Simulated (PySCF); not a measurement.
Fine-structure interval of Bk(78+) by level of theory

Bk(78+) [Ar] 3d1 [3d3/2^1, M_J = 3/2] → Bk(78+) [Ar] 3d1 [3d5/2^1, M_J = 5/2], as a difference of total energies. All numbers are calculated (PySCF 2.14, the two-component X2C-1e Hamiltonian, in an even-tempered Gaussian basis (15 s from 31 bohr⁻², ratio 2.8; 13 p from 41 bohr⁻², ratio 2.8; 8 d from 41 bohr⁻², ratio 2.8; 3 f from 120 bohr⁻², ratio 3)). Correlated levels: [Ne] frozen; the 72 highest virtual spinors dropped. "Screened" scales the spin-orbit matrix elements by Boettger's factors to mimic the two-electron term; Breit and QED terms are absent.

| method | fine-structure interval (cm⁻¹) |
| --- | --- |
| GHF (screened spin-orbit) | 2205100 |
| GMP2 (screened spin-orbit) | 2206500 |
| GHF (bare spin-orbit) | 2463300 |
